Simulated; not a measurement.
Valence configurations of neutral einsteinium (all share [Rn]). Calculated with a radial shooting solver on a logarithmic mesh with Libxc functionals: scalar-relativistic Kohn-Sham, PBE, spin-polarised, spherical densities, finite nucleus; open shells are filled with parallel spins first (spin-orbit coupling, left out, can overturn this in heavy ions); Fermi nuclear charge, rms radius 5.85 fm (estimated from 0.836 A^(1/3) + 0.57 fm). Energies are relative to 5f11 7s2; eigenvalues in eV for spin up.

| valence | E (eV) | moment (Bohr magnetons) | e(5f) | e(6d) | e(7p) | e(7s) |
|---|---|---|---|---|---|---|
| 5f11 7s2 | 0.000 | 3 | -5.331 | - | - | -4.063 |
| 5f11 7s1.5 7p0.5 | 1.444 | 4 | -6.241 | - | -1.466 | -4.842 |
| 5f10.5 6d0.5 7s2 | 1.817 | 4 | -7.737 | -1.420 | - | -4.598 |
| 5f11 6d1 7s1 | 2.716 | 5 | -5.044 | -1.022 | - | -4.442 |
| 5f11 7s1 7p1 | 2.768 | 5 | -7.017 | - | -1.888 | -5.477 |
| 5f10 6d1 7s2 | 4.294 | 5 | -10.037 | -2.022 | - | -4.997 |
| 5f10 7s2 7p1 | 5.480 | 5 | -12.760 | - | -2.161 | -6.371 |
| 5f9 6d2 7s2 | 11.176 | 7 | -14.589 | -3.138 | - | -5.600 |
| 5f8 6d3 7s2 | 20.639 | 9 | -19.193 | -4.198 | - | -6.059 |

NIST lists [Rn] 5f11 7s2 as the ground configuration; this level of theory agrees among the configurations tried. The energies are those of spherical high-spin densities, not of single terms. No valid solution was reached for [Rn] 5f12 7s1.

Timing: 10 timed runs behind this (1 unconverged or failed) lasted 0.38 to 3.5 s of wall time each (median 0.4 s), on one thread (processor not recorded).
